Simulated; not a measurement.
Consider the ligand exchange at a B–N bond: `NB1N=CS1` + H–F → `FB1N=CS1` + NH₃.

Program: an electronic-structure code. Geometries: PBE0-D4/def2-TZVP. ΔE: electronic, gas phase. CCSD(T)/CBS adds triple-zeta CCSD(T) − MP2 to the extrapolated MP2 energy (def2 sets, frozen cores). This one scheme is used for every species. DFT in def2-TZVPP. One conformer a species, not always the lowest.

| level | ΔE (eV) |
| --- | --- |
| LDA (SPW92) | 0.02 |
| BHLYP | -0.15 |
| CCSD(T)/def2-TZVPP | -0.09 |
| HF/CBS(def2) | -0.25 |

Q: What does CCSD(T)/CBS give? (An estimate is asked.)

A: Computed: -0.06 eV. The listed levels differ from it by 0.08, -0.09, -0.03, -0.19 eV.

Largest T1 diagnostic among the species: 0.016.

The D4 term adds +0.06 eV with B3LYP and +0.03 eV with PBE0; it sums over pairs of atoms, weighted by their polarisabilities, and B3LYP, whose exchange is more repulsive, gets the larger term. In def2-TZVPP, CCSD(T) changes the Hartree–Fock value by +0.16 eV (the triples alone add +0.02 eV) and MP2 changes it by +0.21 eV.

B3LYP here is the variant with VWN-RPA as its local correlation; programs differ in this.

CCSD(T)/CBS has its own doubt, a few kJ/mol and more with outer-core shells, so smaller differences from it don't rank the levels.

Wall times of runs on species here (2 to 8 atoms): PBE0-D4/def2-TZVPP single point (4 runs), 0.15 to 3.8 s each; PBE0-D4/def2-TZVP vibrational analysis (4 runs), 1.2 s to 2.5 min each. They ran on 2 threads of AMD EPYC 7R13 or Arm Neoverse V1 (where recorded). Some hosts were shared with other jobs. The program was a development build.
